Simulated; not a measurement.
The actinium ion Ac+, 88 electrons, occupied as [Rn] 7s1 6f1 (not the ground configuration). All-electron calculation, scalar-relativistic Kohn-Sham, PBEsol, spin-polarised, spherical densities, finite nucleus; open shells are filled with parallel spins first (spin-orbit coupling, left out, can overturn this in heavy ions); Fermi nuclear charge, rms radius 5.6697 fm. Program: a radial shooting solver on a logarithmic mesh with Libxc functionals.

Normalised radial functions P(r) = r R(r), r in bohr:

```
   r/bohr * 5d down, o 6s down, + 7s down (the largest magnitude, 1.19, reaches the edge; | marks zero, & curves that meet)
 0.002198                             *+o
 0.002621                             *+o
   0.0031                             *+o
 0.003667                             *+ o
 0.004373                             *+ o
 0.005173                             *+ o
  0.00612                             *+ o
 0.007297                             *+ o
 0.008632                             *+o
  0.01021                             *+o
  0.01208                             *&
   0.0144                             +&
  0.01704                             &*
  0.02016                            &|*
  0.02403                           o+| *
  0.02843                          o +| *
  0.03363                         o + |  *
   0.0401                         o + |    *
  0.04744                         o  +|     *
  0.05612                           o+|      *
  0.06639                             &        *
  0.07916                             |+ o      *
  0.09364                             | +  o    *
   0.1108                             | +   o  *
   0.1321                             | +  o*
   0.1563                             |&o
   0.1848                         * o+|
   0.2204                   *   o  +  |
   0.2607               *     o    +  |
   0.3084               *      o   +  |
   0.3648                   *       o+|
   0.4351                           * | +   o
   0.5146                             |    +  *  o
   0.6088                             |    +      o     *
    0.726                             | +    o                 *
   0.8588                           o+|                          *
    1.016                  o     +    |                        *
    1.211          o          +       |                   *
    1.433       o              +      |             *
    1.695         o                +  |       *
    2.005             o               | + *
    2.391                   o         | *     +
    2.828                        o    |*           +
    3.346                           o *             +
     3.99                            o*            +
     4.72                             &         +
    5.583                             &      +
    6.657                             &  +
    7.875                             &+
    9.316                             &
    11.02                             &
    13.14                             &
    15.54                             &
    18.39                             &
    21.93                             &
    25.94                             &
```

5d down: eigenvalue -90.483 eV, 2 radial nodes at r = 0.163, 0.452 bohr, <r> = 0.961 bohr, 90 % of the charge inside 1.40 bohr. 6s down: eigenvalue -50.817 eV, 5 radial nodes at r = 0.0163, 0.0667, 0.171, 0.379, 0.835 bohr, <r> = 1.59 bohr, 90 % of the charge inside 2.26 bohr. 7s down (empty): eigenvalue -10.663 eV, 6 radial nodes at r = 0.0163, 0.0666, 0.171, 0.377, 0.811, 1.87 bohr, <r> = 3.69 bohr, 90 % of the charge inside 5.21 bohr.

Time and hardware: the calculation behind this took 0.43 s of wall time on one thread (processor not recorded).
